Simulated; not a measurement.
Species: H₃SiO₃F, charge 0, singlet. H3SiO3F (fluoro(trihydroxy)silane, SMILES O[Si](O)(F)O).
B3LYP-D3(BJ)/def2-TZVP minimum from the program:
```xyz
8

O     -0.3992     0.1055    -1.5756
Si     0.0136    -0.0033    -0.0096
O      0.5417    -1.5025     0.3195
O      1.1746     1.0786     0.3320
F     -1.2714     0.3075     0.8921
H     -1.0893    -0.4673    -1.9183
H      0.8076    -1.7184     1.2164
H      0.9968     2.0128     0.2002
```
Charge 0, spin multiplicity 1.

Atomisation energy term by term, kcal/mol (programs: the program). Radicals and triplets start from unrestricted determinants; spin-orbit coupling is neglected. Correlated methods leave the cores frozen. Rows without X2C or -DK are non-relativistic. CBS(X,Y): correlation extrapolated as X^-3, Hartree-Fock from the larger set. A bracket is a step between two methods taken in the basis named. 'core' is core correlation in cc-pwCVTZ (1s frozen past Ne), 'X2C' scalar relativity in cc-pVTZ-DK, both at CCSD(T). For partners of very few electrons the exact lower level stands in for a higher one.

| term | basis | kcal/mol |
|---|---|---|
| Hartree-Fock | cc-pV(Q+d)Z | 578.30 |
| CCSD correlation | CBS(cc-pV(T+d)Z,cc-pV(Q+d)Z) | 230.22 |
| (T) | CBS(cc-pV(T+d)Z,cc-pV(Q+d)Z) | 15.47 |
| CCSDT(Q) - CCSD(T) | cc-pV(D+d)Z | 1.05 |
| core correlation | cc-pwCVTZ | 1.32 |
| scalar relativity | X2C, cc-pVTZ-DK | -2.07 |
| minus zero-point energy | B3LYP-D3(BJ)/def2-TZVP, harmonic | -28.65 |
| sum: D0 |  | 795.6 |
